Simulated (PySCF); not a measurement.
Species: Pd(PH3)2(CO)2, C₂H₆O₂P₂Pd (singlet state).
Geometry (PBE0-D3(BJ)/def2-SVP, Å), atoms numbered from 1 in this order:
```
atom  x, y, z in Å
Pd1   -0.6101    0.0029   -0.4203
P2    -0.4662    0.0133    1.9794
H3     0.2306    1.0297    2.6934
H4     0.1068   -1.0681    2.7078
H5    -1.6496    0.0886    2.7661
P6     1.7033   -0.0370   -1.0573
H7     2.5362   -1.1633   -0.8016
H8     2.6417    0.9263   -0.5881
H9     2.0608    0.0853   -2.4287
C10   -1.3768    1.6999   -1.0186
O11   -1.8237    2.6806   -1.3958
C12   -1.4264   -1.6714   -1.0152
O13   -1.8959   -2.6390   -1.3989
```

Method used: TDDFT CAM-B3LYP/def2-SVPD, vertical, gas phase, core orbitals frozen in the response, def2 core potentials past Kr in PySCF. Spin–orbit coupling is left out.

Transition dipole moments from the ground state, in atomic units and in the frame of the coordinates above (overall signs are arbitrary), for the states with f of 0.002 or more among the lowest 7:

| state | E (hartree) | μx | μy | μz |
| --- | --- | --- | --- | --- |
| S1 | 0.1626 | -0.340 | 0.002 | 0.359 |
| S2 | 0.1712 | 0.262 | 0.016 | 0.280 |
| S3 | 0.1715 | -0.226 | 0.018 | -0.251 |
| S4 | 0.1785 | 0.585 | -0.018 | -0.650 |
| S5 | 0.1868 | -0.067 | -0.114 | -0.058 |
| S6 | 0.1872 | -0.758 | 0.008 | -0.589 |
| S7 | 0.1884 | 0.091 | -0.130 | 0.099 |

(1) What oscillator strength does each state have?

(2) What angle do the transition dipoles of S2 and S4 make?

(3) How is the summed strength of these states shared among x, y and z?

(4) What peak molar absorption coefficient would the strongest computed level give as a lone Gaussian band 0.4 eV wide at half height?

Results:

(1) f = (2/3) ΔE |μ|² with ΔE in hartree (27.2114 eV).

```
state  |μ|² (au)  |μ| (D)      f
   S1      0.244     1.26  0.026
   S2      0.147     0.98  0.017
   S3      0.114     0.86  0.013
   S4      0.765     2.22  0.091
   S5      0.021     0.37  0.003
   S6      0.922     2.44  0.115
   S7      0.035     0.47  0.004
```

(2) |cos θ| = |μa·μb| / (|μa| |μb|) = 0.09, so θ ≈ 85° (taken between 0 and 90°, since the signs are arbitrary).

(3) (2/3) Σ ΔE μα² gives 0.140 for x, 0.004 for y and 0.125 for z, 0.269 in all.

(4) ε(max) = 2.175×10⁸ f / FWHM, with the width in cm⁻¹. S6: 2.175×10⁸ × 0.1151 / 3226 ≈ 7800 L mol⁻¹ cm⁻¹.

The vertical ionisation energy (ΔSCF) is 7.94 eV, 2.82 eV above S7.

Run time: the TDDFT CAM-B3LYP/def2-SVPD run behind this (13 atoms in its input) took 14 min of wall time on one thread of Intel Xeon at 2.5 GHz, with a peak memory of 1.3 GiB. The host was shared with other jobs.
